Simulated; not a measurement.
The same ligand exchange along the group Mg, Zn, Cd.

Computed with an electronic-structure code on PBE0-D4/def2-TZVP structures; ΔE is electronic, products minus reactants. CBS: MP2 limit from def2 TZ/QZ plus the TZ coupled-cluster correction, frozen cores. This one scheme is used for every species. Functionals use def2-TZVPP. def2 core potentials past Kr. For Cd, Mg outer-core shells are correlated without core-valence functions, which leaves a few kJ/mol of doubt a bond. Scalar relativity is left out up to krypton. Each species was taken in one conformer, which may not be the lowest.

```tsv
reaction	CCSD(T)/CBS(def2) (kcal/mol)
`[SH][Mg][Cl]` + silanol → `[SiH3][O][Mg][Cl]` + H₂S	-6.3
`[SH][Zn][Cl]` + silanol → `[SiH3][O][Zn][Cl]` + H₂S	?
`[SH][Cd][Cl]` + silanol → `[SiH3][O][Cd][Cl]` + H₂S	16.3
```

(1) Fill in the missing values. (Best estimate.)

Largest T1 diagnostic: 0.015, for `[SiH3][O][Zn][Cl]`.

Results:

(1) Computed: `[SH][Zn][Cl]` + silanol → `[SiH3][O][Zn][Cl]` + H₂S: +8.9 kcal/mol.

Wall times of runs on species here: PBE0-D4/def2-TZVP vibrational analysis (8 runs), 2.9 s to 2.6 min each. They ran on 2 to 4 threads of Arm Neoverse V1 or Arm Neoverse V2 (where recorded). Some shared hosts; development build.
